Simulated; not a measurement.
Reaction (cleavage of the P–Si bond): `P[SiH2]C1CC1` + `[NH2][ZnH]` → `P[NH][ZnH]` + `[SiH3]C1CC1`

Isolated molecules relaxed with PBE0-D4/def2-TZVP; ΔE leaves out vibrations. CBS: MP2 limit from def2 TZ/QZ plus the TZ coupled-cluster correction, frozen cores. DFT in def2-TZVPP. B3LYP here is the variant with VWN-RPA as its local correlation; programs differ in this. Scalar relativity is left out up to krypton. One conformer a species, not always the lowest.

```tsv
level	ΔE (kJ/mol)	difference from CCSD(T)/CBS
LDA (SPW92)	46.2	7.2
PBE0-D4	44.1	5.1
B3LYP-D4	34.2	-4.8
ωB97M-V	34.9	-4.1
BLYP	34.2	-4.8
MP2/def2-SVP	28.7	-10.3
CCSD/def2-SVP	25.2	-13.8
CCSD(T)/def2-SVP	26.8	-12.2
CCSD/def2-TZVPP	33.5	-5.5
HF/def2-QZVPP	12.8	-26.2
CCSD(T)/CBS	39.0	0
```

Largest T1 diagnostic among the species: 0.016.

From PBE to PBE0 (25 % exact exchange), in def2-TZVPP and without D4, ΔE moves by −3.9 kJ/mol. At CCSD(T), def2-SVP lies −12.2 kJ/mol from the extrapolated value and def2-TZVPP −2.3 kJ/mol.

CCSD(T)/CBS has its own doubt, a few kJ/mol, so smaller differences from it don't rank the levels.

Wall times of runs on species here (5 to 14 atoms): PBE0-D4/def2-TZVPP single point (4 runs), 1.3 to 4.5 s each; CCSD(T)/def2-TZVPP single point (2 runs), 5.3 to 14 min each. They ran on 2 to 4 threads of AMD EPYC 7B13 or Arm Neoverse V1 (where recorded). Some hosts were shared, so the times are rough. The program was a development build.
